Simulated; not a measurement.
Species: the lawrencium ion Lr46+. Configuration: [Kr] 4d10 4f11 (the NIST ground configuration). All-electron calculation, scalar-relativistic Kohn-Sham, r2SCAN, spin-polarised, spherical densities, finite nucleus; open shells are filled with parallel spins first (spin-orbit coupling, left out, can overturn this in heavy ions); meta-GGA in the generalised Kohn-Sham scheme; Fermi nuclear charge, rms radius 5.95 fm (estimated from 0.836 A^(1/3) + 0.57 fm). Program: a radial shooting solver on a logarithmic mesh with Libxc functionals.

Unscreened Slater integrals over Kohn-Sham orbitals (hartree). They are taken over the spin-up orbitals.

\begin{tabular}{lr}
integral & value \\ \hline
F0(4f,4f) & 3.3582 \\
F2(4f,4f) & 1.7879 \\
F4(4f,4f) & 1.1691 \\
F6(4f,4f) & 0.85619 \\
F0(4f,4d) & 3.2048 \\
F2(4f,4d) & 1.5976 \\
F4(4f,4d) & 1.0375 \\
G1(4f,4d) & 1.6476 \\
G3(4f,4d) & 1.1341 \\
G5(4f,4d) & 0.83244 \\
F0(4f,4p) & 3.2323 \\
F2(4f,4p) & 1.6350 \\
G2(4f,4p) & 1.3127 \\
G4(4f,4p) & 0.95966 \\
F0(4d,4d) & 3.1232 \\
F2(4d,4d) & 1.5922 \\
F4(4d,4d) & 1.0819 \\
F0(4d,4p) & 3.1444 \\
F2(4d,4p) & 1.6111 \\
G1(4d,4p) & 2.0181 \\
G3(4d,4p) & 1.2868 \\
F0(4p,4p) & 3.1740 \\
F2(4p,4p) & 1.6509 \\
\end{tabular}

Derived for the open shells (J is the average intra-shell exchange parameter used in DFT+U). 4f: F4/F2 = 0.654, F6/F2 = 0.479, J = (286 F2 + 195 F4 + 250 F6)/6435 = 0.1482 hartree.

Time and hardware: the calculation behind this needed 0.18 s of wall time on one thread (processor not recorded).
